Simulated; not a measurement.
```yaml
crystal:
  periodic: [true, true, true]
  atoms:
    - {symbol: F, position_ang: [-0.548209, -2.501770, -0.214984]}
    - {symbol: C, position_ang: [-0.267153, -1.196811, -0.174567]}
    - {symbol: C, position_ang: [0.003851, -0.587959, 1.032043]}
    - {symbol: C, position_ang: [0.287648, 0.767487, 1.004741]}
    - {symbol: C, position_ang: [0.283997, 1.428553, -0.214782]}
    - {symbol: N, position_ang: [0.020913, 0.828615, -1.370152]}
    - {symbol: C, position_ang: [-0.251561, -0.468665, -1.351399]}
    - {symbol: H, position_ang: [-0.009525, -1.161908, 1.950560]}
    - {symbol: H, position_ang: [0.509050, 1.304645, 1.918982]}
    - {symbol: H, position_ang: [0.503094, 2.490806, -0.264103]}
    - {symbol: H, position_ang: [-0.466803, -0.959894, -2.295839]}
basis:
  gaussian: {orbitals: def2-SVPD}
hamiltonian: {xc: {name: r2SCAN50}}
```

```sh
$ dft run in.yaml --threads 4 --pin off --events-out ev --progress --plain --max-ram 10444MiB
```

It prints (some lines left out):

```
Error: YAML parse error: error: line 2 column 3: crystal: missing field `lattice` (a structure is typed as `lattice` and `atoms`, a molecule's as `atoms` in Å alone, or read from a run's directory, `checkpoint`)
 --> <input>:2:3
1 | crystal:
2 |   periodic: [true, true, true]
3 |   atoms:
4 |     - {symbol: F, position_ang: [-0.548209, -2.501770, -0.214984]}
```

**Question.** What is wrong with this run?

**Answer.** The molecule is marked periodic without a cell. The input was rejected before any iteration.
